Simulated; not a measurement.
Reaction (β-hydride elimination): `C[CH2][SbH][SiH3]` → `[SiH3][SbH2]` + ethylene

Computed with an electronic-structure code on PBE0-D4/def2-TZVP structures; ΔE is electronic, products minus reactants. CBS: MP2 limit from def2 TZ/QZ plus the TZ coupled-cluster correction, frozen cores. This one scheme is used for every species. DFT in def2-TZVPP. B3LYP here is the variant with VWN-RPA as its local correlation; programs differ in this. HSE06 is defined as in plane-wave codes. Elements past krypton have def2 core potentials. For Sb outer-core shells are correlated without core-valence functions, which leaves a few kJ/mol of doubt a bond. One conformer a species, not always the lowest.

`C[CH2][SbH][SiH3]`:

```xyz
13

C    -0.704    1.888    1.145
C     0.042    0.623    0.760
Sb    0.154    0.372   -1.403
Si    0.888   -2.087   -1.268
H    -0.727    2.016    2.232
H    -1.740    1.864    0.797
H    -0.235    2.780    0.720
H     1.076    0.650    1.113
H    -0.429   -0.265    1.181
H    -1.484   -0.104   -1.549
H     0.710   -2.753   -2.586
H     0.117   -2.838   -0.239
H     2.331   -2.146   -0.905
```

`[SiH3][SbH2]`:

Cartesian coordinates in Å:
```
Si -0.912 0.268 -0.046
Sb 1.533 -0.107 -0.755
H -1.800 -0.436 -1.008
H -1.207 1.724 -0.107
H -1.195 -0.227 1.326
H 1.492 -1.707 -0.157
H 2.090 0.486 0.747
```

`C=C`:

```xyz
6

C    -0.511    0.279   -0.314
C     0.511   -0.279    0.314
H    -0.866    1.271   -0.056
H    -1.035   -0.232   -1.115
H     0.866   -1.271    0.056
H     1.035    0.232    1.115
```

| level | ΔE (kJ/mol) | difference from CCSD(T)/CBS |
| --- | --- | --- |
| LDA (SPW92) | 148.5 | 27.9 |
| PBE-D4 | 124.0 | 3.4 |
| revPBE-D4 | 122.3 | 1.7 |
| BLYP-D4 | 101.9 | -18.7 |
| r2SCAN-D4 | 122.3 | 1.7 |
| B97M-V | 111.2 | -9.4 |
| B3LYP-D4 | 109.6 | -11.0 |
| r2SCANh-D4 | 124.6 | 4.0 |
| r2SCAN0-D4 | 128.1 | 7.5 |
| HSE06-D4 | 130.9 | 10.3 |
| BHLYP-D4 | 116.3 | -4.3 |
| CAM-B3LYP-D4 | 113.1 | -7.5 |
| ωB97M-V | 116.3 | -4.3 |
| B2PLYP | 106.2 | -14.4 |
| PBE-QIDH | 133.0 | 12.4 |
| PBE | 113.1 | -7.5 |
| revPBE | 96.4 | -24.2 |
| BLYP | 79.5 | -41.1 |
| r2SCAN | 119.3 | -1.3 |
| PBE0 | 121.4 | 0.8 |
| r2SCANh | 121.4 | 0.8 |
| r2SCAN0 | 124.5 | 3.9 |
| HSE06 | 121.7 | 1.1 |
| BHLYP | 101.4 | -19.2 |
| CAM-B3LYP | 103.0 | -17.6 |
| LC-ωPBE | 126.7 | 6.1 |
| MP2/def2-SVP | 124.3 | 3.7 |
| CCSD/def2-SVP | 106.1 | -14.5 |
| CCSD(T)/def2-SVP | 107.3 | -13.3 |
| HF/def2-TZVPP | 79.3 | -41.3 |
| MP2/def2-TZVPP | 132.7 | 12.1 |
| SCS-MP2/def2-TZVPP | 118.8 | -1.8 |
| CCSD/def2-TZVPP | 112.3 | -8.3 |
| CCSD(T)/def2-TZVPP | 115.5 | -5.1 |
| HF/def2-QZVPP | 79.2 | -41.4 |
| MP2/def2-QZVPP | 135.5 | 14.9 |
| SCS-MP2/def2-QZVPP | 121.2 | 0.6 |
| HF/CBS(def2) | 79.2 | -41.4 |
| MP2/CBS(def2) | 137.7 | 17.1 |
| CCSD/CBS(def2) | 117.3 | -3.3 |
| CCSD(T)/CBS | 120.6 | 0 |

Largest T1 diagnostic among the species: 0.014.

In def2-TZVPP, CCSD(T) changes the Hartree–Fock value by +36.2 kJ/mol (the triples alone add +3.2 kJ/mol) and MP2 changes it by +53.4 kJ/mol. At CCSD(T), def2-SVP lies −13.3 kJ/mol from the extrapolated value and def2-TZVPP −5.1 kJ/mol.

CCSD(T)/CBS has its own doubt, a few kJ/mol and more with outer-core shells, so smaller differences from it don't rank the levels.

Wall times of runs on species here (6 to 13 atoms): BLYP-D4/def2-TZVPP single point (3 runs), 0.5 to 2.1 s each; PBE-D4/def2-TZVPP single point (3 runs), 0.65 to 2.5 s each; CAM-B3LYP-D4/def2-TZVPP single point (3 runs), 0.75 to 3.7 s each; r2SCANh-D4/def2-TZVPP single point (3 runs), 0.96 to 4.7 s each; wB97M-V/def2-TZVPP single point (3 runs), 2 to 12 s each; PBE0-D4/def2-TZVP vibrational analysis (3 runs), 12 s to 3.1 min each. They ran on 2 to 4 threads of AMD EPYC 7R13 or Arm Neoverse V2 (where recorded). Some hosts were shared, so the times are rough. The program was a development build.
